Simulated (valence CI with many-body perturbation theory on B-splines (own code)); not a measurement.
Md LXXX: calculated level list

Computed by configuration interaction combined with many-body perturbation theory (CI+MBPT): four valence electrons over a frozen Dirac-Fock core [Ar], radial functions for each j: 7 s, 7 p, 8 d, 6 f, 4 g, 1 h, with the one-electron correlation potential Σ1 (screened to all orders), the two-electron term Σ2, the three-electron term Σ3, Breit, model QED; selected single and double excitations, second order for the rest, scaled by the run's own slope (own B-spline code, finite nucleus).

No measured spectrum was set against this ion. As an estimate, large intervals hold to a few tenths of a per cent, small ones and those within an open d or f shell to about a per cent. Only levels of the ground parity were solved; by the run's estimate the other parity begins above the list, which can be wrong where configurations are misplaced.

Levels 1 to 5 of 5, with energies above the lowest level, (3d3/2^4) J=0. "Leading %" is the weight of the configuration and term that name the level; weights of strongly mixed levels are sums over their largest components and can fall short, so below about 35 % the name and the second component can differ from the true leading terms, or belong to a minority configuration. In the jj column 3d3/2^4 stands for four electrons in 3d with j = 3/2. Lifetimes count E1, E2, E3, M1 and M2 decay at the calculated energies, and are blank where another channel may lead or the interval is too uncertain; long ones can be off by a factor of two.

```tsv
No.	Configuration	Term	J	E (cm⁻¹)	Leading %	Lifetime	Second component	Leading jj
1	3d4	3P	0	0	62		21 % 3d4 5D	3d3/2^4 (100 %)
2	3d4	5D	1	2420800	51	3.19 ns	49 % 3d4 3P	3d3/2^3 3d5/2 (100 %)
3	3d4	1G	4	2540600	28		27 % 3d4 3F	3d3/2^3 3d5/2 (100 %)
4	3d4	1D	2	2611400	22	3.91 μs	21 % 3d4 3D	3d3/2^3 3d5/2 (100 %)
5	3d4	3F	3	2644600	32		20 % 3d4 3G	3d3/2^3 3d5/2 (100 %)
```

The ionisation energy to 3d3 2D_3/2 of the next ion comes out as 10930 eV (NIST: 10930 ± 140 eV (theoretical)). All 5 levels together are meant to be complete up to 2750500 cm⁻¹.

The calculation behind this took 19 s of wall time on one thread of Arm Neoverse V1. The host was shared with other jobs.
